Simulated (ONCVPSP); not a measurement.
Transferability test, ONCV potential for niobium

Nb, optimised norm-conserving Vanderbilt (ONCV), made with ONCVPSP 4.0.1 (LDA (Perdew-Wang 92), scalar-relativistic). Core [Ar] 3d10, reference 4s2 4p6 4d4 5p1. Waves: 4s: rc 1.95 bohr, ncon 4, nbas 8, qcut 6.8 1/bohr, 2 projectors, debl 2.5 Ha; 4p+5p: rc 1.95 bohr, ncon 4, nbas 8, qcut 8.4 1/bohr, 2 projectors; 4d: rc 2.10 bohr, ncon 4, nbas 8, qcut 8.7 1/bohr, 1 projector. Local part: polynomial inside 1.45 bohr (lpopt 4, dvloc0 0 Ha). Core correction: Teter function fitted to the true core (icmod 2), fcfact 0.2.

Energies are relative to the spin-unpolarised reference configuration 4s2 4p6 4d4 5p1; without spin polarisation the order of configurations can differ from experiment. Not all tests gave a result: 1 of 4 tests not solved or not reliable.

| valence configuration | charge | ΔE all-electron (eV) | error AE − PS (meV) |
| --- | --- | --- | --- |
| 4s2 4p6 4d4 5s1 5p0 | 0 | -3.045 | +0.1 |
| 4s2 4p6 4d4 5p0 | +1 | 3.863 | -0.9 |
| 4s2 4p6 4d3 5p0 | +2 | 18.137 | +0.5 |

Time and hardware: the ONCVPSP run behind this needed 4.5 s (wall time) on one thread (processor not recorded).
